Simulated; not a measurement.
# One elementary step

Start structure (CH6AlClO, singlet), relaxed at PBE0-D4/def2-TZVP:

```xyz
10
angstrom
Al 0.1017 0.3883 0.5327
Cl 1.8206 0.3010 1.7539
C 0.2476 0.5838 -1.3819
O -1.4092 0.4699 1.2913
H 0.3319 -2.0813 0.4551
H -0.4159 -2.0095 0.4225
H 1.0427 -0.0462 -1.7882
H 0.4886 1.6174 -1.6473
H -0.6905 0.3251 -1.8787
H -1.5174 0.4513 2.2408
```

The step: CH₄AlClO ([CH3][Al]([OH])[Cl]) + H₂ → CH₅AlO ([CH3][AlH][OH]) + HCl; bonds formed: Al1–H6, Cl2–H5; bonds broken: Al1–Cl2, H5–H6. Basis: def2-TZVPP and def2-QZVPP; cores frozen in the correlated methods. Extrapolation: Hartree–Fock as exp(−7.88 √X), correlation as X^−2.97. Energies below are by CCSD(T) at an estimated basis limit (MP2 extrapolated from triple and quadruple zeta, plus CCSD(T) − MP2 in triple zeta).

(1) What are the electronic barrier and the energy of the step, from the start structure to the end structure? (To be estimated.)

No T1 diagnostic of these runs exceeds 0.011.

## Answers

(1) By the calculation: Barrier 160.4 kJ/mol; step energy 142.8 kJ/mol (uphill); reverse barrier, their difference, 17.5 kJ/mol. Barrier and step energy count from the start structure, the reverse barrier from the end structure.

The saddle point: One imaginary mode of 263i cm⁻¹.
| pair | start (Å) | saddle (Å) | end (Å) |
| --- | --- | --- | --- |
| Al1–H6 | 2.46 | 1.65 | 1.60 |
| Cl2–H5 | 3.09 | 1.37 | 1.28 |
| Al1–Cl2 | 2.11 | 2.61 | 2.76 |
| H5–H6 | 0.75 | 1.41 | 2.64 |

Zero-point energy (harmonic, PBE0-D4): ZPE is 167.7 kJ/mol at the start and 167.8 kJ/mol at the saddle, so the barrier goes from 160.4 to 160.4 kJ/mol.

Labels in which every atom is bracketed show which atoms are joined, not bond orders.

For scale, one of the runs: CCSD(T)/def2-TZVPP, 230 basis functions, launched by `dft run in.yaml --threads 4 --pin off --events-out ev --progress --plain --max-ram 9574MiB`. The run took 79 s on 4 CPU threads of an Arm Neoverse V1 (shared host), with 3.8 GiB of host memory at its peak.
